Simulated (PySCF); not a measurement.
Below is a simulated gas-phase C 1s photoelectron spectrum of `C=C[Se]C`.

Every computed line was given a Gaussian of 0.5 eV full width at half maximum and an area set by the number of equivalent atoms; the highest printed point is 100. Level of theory: delta-SCF UKS SCAN, pcX-2 on the ionised atom, pcseg-1 elsewhere, spin-free X2C in PySCF.

binding energy (eV), intensity and a bar:
```
    289.2          0 
    289.3          2 
    289.4          6 ##
    289.5         15 ####
    289.6         31 #########
    289.7         51 ###############
    289.8         68 #####################
    289.9         73 ######################
    290.0         63 ###################
    290.1         43 #############
    290.2         25 #######
    290.3         14 ####
    290.4         15 ####
    290.5         26 ########
    290.6         46 ##############
    290.7         69 #####################
    290.8         88 ##########################
    290.9         97 #############################
    291.0        100 ##############################
    291.1         97 #############################
    291.2         87 ##########################
    291.3         69 #####################
    291.4         46 ##############
    291.5         25 #######
    291.6         11 ###
    291.7          4 #
    291.8          1 
    291.9          0
```

Q: How many maxima does the curve show, and how many computed lines lie under it?

A: The curve has 2 maxima (at 289.9 and 291.0 eV). Under it lie 3 lines from 3 inequivalent carbon sites. At this width some lines have no maximum of their own.

Q: Decompose the envelope and assign each component. Numbering: `[CH2:1]=[CH:2][Se:3][CH3:4]`.

A: 
| position (eV) | relative area | line | atoms | environment |
| --- | --- | --- | --- | --- |
| 289.88 | 1 | C 1s | C1 | terminal =CH2 carbon |
| 290.81 | 1 | C 1s | C2 | alkene CH carbon |
| 291.19 | 1 | C 1s | C4 | sp3 carbon bound to selenium |

The listed C 1s values span 1.31 eV, from C1 (bonded to C (double bond) and 2 H) to C4 (bonded to Se and 3 H). The widest gap between neighbouring values is 0.93 eV, between 289.88 and 290.81 eV. Summing the Pauling electronegativity differences to the bonded atoms, each weighted by its formal bond order, gives -0.70 for the lowest site and -1.05 for the highest; the largest sum, -0.35, belongs to C2, 0.38 eV below the top. The smallest sum, -1.05, belongs to C4, 1.31 eV above the lowest.

No satellites, vibrations or lifetime broadening are included. The unrestricted hole states depart most from a pure doublet (⟨S²⟩ = 0.75; over 0.85 named) for C 1s of C2 (0.85), which makes this value less certain. One conformer (not necessarily the lowest) at the PBE0-D3(BJ)/def2-SVP geometry, without solvent, vibrations or thermal averaging.

Time: 19 s of wall time; peak memory 0.42 GiB. Hardware: one thread of an Arm Neoverse V2, no GPU, shared host with 192 logical CPUs at a one-minute load of 91.

The values belong to the conformer `[CH2:1]=[CH:2][Se:3][CH3:4]`: C1–C2–Se3–C4 -1°.
